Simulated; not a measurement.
Pu36+, configuration [Kr] 4d10 4f12.

All-electron calculation, Dirac Kohn-Sham, exchange-only PBE, spin-unpolarised, spherical densities, finite nucleus; open shells fill j = l - 1/2 first; Fermi nuclear charge, rms radius 5.8948 fm. Program: a radial shooting solver on a logarithmic mesh with Libxc functionals.

Energy parts (hartree):
total: -29001.9489
kinetic: 35999.6518
electron-nucleus: -72587.6472
Hartree: 8032.1263
exchange: -446.0798

Orbitals (lengths in bohr, moments of r in powers of bohr; <r^-3> diverges for s and p1/2; r(90%) holds 90 % of the orbital's charge):
orbital  occ.  eigenvalue (hartree)  r(90%)  <r^-3>  small-component weight
1s1/2       2             -4524.273  0.0246       -                1.34e-01
2s1/2       2             -888.2227  0.0867       -                3.17e-02
2p1/2       2             -859.8459  0.0749       -                3.19e-02
2p3/2       4             -703.0955  0.0888   38260                2.67e-02
3s1/2       2             -258.0983   0.210       -                1.10e-02
3p1/2       2             -244.9869   0.202       -                1.09e-02
3p3/2       4             -208.4837   0.228    9637                9.42e-03
3d3/2       4             -187.5741   0.203    1721                9.31e-03
3d5/2       6             -180.2323   0.210    1307                8.94e-03
4s1/2       2             -96.90169   0.434       -                4.16e-03
4p1/2       2             -90.89445   0.435       -                4.07e-03
4p3/2       4             -80.81453   0.481    2718                3.51e-03
4d3/2       4             -71.21591   0.482   465.0                3.32e-03
4d5/2       6             -69.31444   0.495   345.5                3.19e-03
4f5/2       6             -56.83609   0.480   89.72                2.88e-03
4f7/2       6             -56.30191   0.486   84.03                2.83e-03

The highest occupied level is 4f7/2 at -1532.1 eV. For comparison, the ionisation energy in NIST's Atomic Spectra Database is 1500 eV (theoretical). In exact Kohn-Sham theory the highest level is minus the ionisation energy; the functional's error, spin-orbit coupling or QED terms that a run lacks, the filling of open shells and the uncertainty of a tabulated value can all part the two.

Beside tabulated values, note that spin-unpolarised runs miss the spin-polarisation part of the exchange energy of open shells.

Timing: the calculation behind this needed 0.16 s of wall time on one thread (processor not recorded).
